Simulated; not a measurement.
Reactions of CH$_{3}$K, SMILES `[CH3][K]`.

Isolated molecules relaxed with PBE0-D4/def2-TZVP; ΔE leaves out vibrations. CCSD(T)/CBS adds triple-zeta CCSD(T) − MP2 to the extrapolated MP2 energy (def2 sets, frozen cores). This one scheme is used for every species. def2 core potentials past Kr. For I, K outer-core shells are correlated without core-valence functions, which leaves a few kJ/mol of doubt a bond. Scalar relativity is left out up to krypton. Each species was taken in one conformer, which may not be the lowest.

```
                                                 reaction  CCSD(T)/CBS(def2) (kJ/mol)
         `[CH3][K]` + `CB[SiH2]S` → `CB[SiH2]SC` + `[KH]`                          18
                     `[CH3][K]` + CH₃SH → `C[S][K]` + CH₄                        -205
                       `[CH3][K]` + H₂S → `[SH][K]` + CH₄                           ?
`[CH3][K]` + `CO[Si](O)(F)F` → `[F][K]` + `CO[Si](C)(O)F`                         -92
                  `[CH3][K]` + `CNC` → `C[N](C)[K]` + CH₄                         -80
      `[CH3][K]` + `CO[SiH2]Cl` → `[Cl][K]` + `CO[SiH2]C`                        -206
       `[CH3][K]` + `C[SiH](O)S` → `CO[SiH](C)S` + `[KH]`                           ?
                         `[CH3][K]` + HI → `[K][I]` + CH₄                        -353
            `[CH3][K]` + `COB(N)S` → `C[O][K]` + `CB(N)S`                           ?
```

Problem. Fill in the missing values. (An estimate is asked.)

Solution. The calculation gave: `[CH3][K]` + H₂S → `[SH][K]` + CH₄: -233.1 kJ/mol; `[CH3][K]` + `C[SiH](O)S` → `CO[SiH](C)S` + `[KH]`: +62.9 kJ/mol; `[CH3][K]` + `COB(N)S` → `C[O][K]` + `CB(N)S`: -63.8 kJ/mol.

Largest T1 diagnostic: 0.017, for `[KH]`.

Wall times of runs on species here (2 to 14 atoms): PBE0-D4/def2-TZVP relaxation (24 runs), 0.6 to 67 s each on 2 to 4 threads, plus one NVIDIA H100 GPU for 2 of the runs; PBE0-D4/def2-TZVP vibrational analysis (22 runs), 1.7 s to 4.3 min each on 2 to 4 threads. They ran on various AMD EPYC, Arm Neoverse and Intel Xeon processors (where recorded). Some hosts and some GPUs were shared, so the times are rough. The program was a development build.
